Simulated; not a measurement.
A set of 12 reactions (bond dissociation), with CCSD(T)/CBS values in kJ/mol:

```tsv
reaction	ΔE
`[OH][Ga]([OH])[O][SiH3]` → `[OH][Ga][O][SiH3]`• + `[OH]`•	465.9
`[Cl][SnH2][I]` → I• + `[Cl][SnH2]`•	318.1
`OB(S)S` → `O[B]S`• + `[SH]`•	443.1
`[F][Ga]([F])[Br]` → Br• + `[F][Ga][F]`•	391.5
`N[SiH2]S[Si](N)(F)F` → `N[SiH2][S]`• + `N[Si](F)F`•	432.0
`O[SiH2]O[Si](F)(Cl)Cl` → `[O][Si](F)(Cl)Cl`• + `O[SiH2]`•	617.8
`COB(N)S` → `CO[B]N`• + `[SH]`•	446.1
`C[O][Al]([NH2])[Cl]` → `C[O][Al][NH2]`• + Cl•	518.7
`[GaH2][O][SbH2]` → `[O][GaH2]`• + `[SbH2]`•	344.2
`[SbH2][I]` → I• + `[SbH2]`•	257.4
`[OH][AlH][Cl]` → H• + `[O][AlH][Cl]`•	547.0
`FC(Cl)(Cl)I` → `F[C](Cl)I`• + Cl•	321.4
```

Program: an electronic-structure code. Geometries: PBE0-D4/def2-TZVP. ΔE: electronic, gas phase. CCSD(T)/CBS adds triple-zeta CCSD(T) − MP2 to the extrapolated MP2 energy (def2 sets, frozen cores). Small cases extrapolate CCSD(T) itself. DFT in def2-TZVPP. B3LYP here is the variant with VWN-RPA as its local correlation; programs differ in this. No spin–orbit coupling; open shells (•) take unrestricted orbitals. Spin–orbit coupling would lower the free atoms: a little for Cl; clearly for Br; strongly for I. def2 core potentials past Kr. Bonds to Br, Ga, I, Sb, Sn are less sure, by a few kJ/mol each and by 10 to 20 or more in all where they break to atoms, as the def2 sets lack core-valence functions. Scalar relativity is left out up to krypton. One conformer a species, not always the lowest.

Q: Give the mean, mean absolute and largest difference (level minus CCSD(T)/CBS, kJ/mol) for: PBE-D4, r2SCAN-D4, PBE0-D4, B3LYP-D4, ωB97M-V, B2PLYP, r2SCAN, B3LYP, HF/def2-TZVPP, SCS-MP2/def2-TZVPP, MP2/def2-QZVPP, HF/CBS(def2), MP2/CBS(def2), CCSD/CBS(def2). (Estimate.)

A: Computed: 
```tsv
level	mean	mean absolute	largest
PBE-D4	-20.2	20.2	-54.4
r2SCAN-D4	-26.4	26.4	-46.4
PBE0-D4	-20.9	20.9	-38.6
B3LYP-D4	-28.9	28.9	-39.0
ωB97M-V	-11.2	15.1	-33.0
B2PLYP	-25.0	25.0	-35.4
r2SCAN	-28.3	28.3	-49.8
B3LYP	-41.3	41.3	-54.4
HF/def2-TZVPP	-135.6	135.6	-168.8
SCS-MP2/def2-TZVPP	-5.9	7.4	-24.2
MP2/def2-QZVPP	16.0	16.0	30.6
HF/CBS(def2)	-135.6	135.6	-165.0
MP2/CBS(def2)	23.8	23.8	39.1
CCSD/CBS(def2)	-10.5	10.5	-15.7
```

The largest T1 diagnostic in the set is 0.019, for `[O][GaH2]`• (customary mark 0.045).

CCSD(T)/CBS is a level of theory with its own doubt, and the functionals carry their triple-zeta basis error, so these figures describe this set and don't rank the functionals.

Wall-clock times of runs on species here (2 to 13 atoms): PBE-D4/def2-TZVPP single point (28 runs), 0.55 to 6.5 s each on 2 to 4 threads, plus one NVIDIA H100 GPU for 2 of the runs; r2SCAN-D4/def2-TZVPP single point (28 runs), 0.91 to 17 s each on 2 to 4 threads, plus one NVIDIA H100 GPU for 2 of the runs; MP2/def2-QZVPP single point (18 runs), 2.8 to 47 s each on 2 to 4 threads, plus one NVIDIA H100 GPU for 4 of the runs; PBE0-D4/def2-TZVP vibrational analysis (22 runs), 2.1 s to 4.1 min each on 2 to 4 threads. They ran on various AMD EPYC, Arm Neoverse and Intel Xeon processors (where recorded). Some hosts and some GPUs were shared, so the times are rough. The program was a development build.
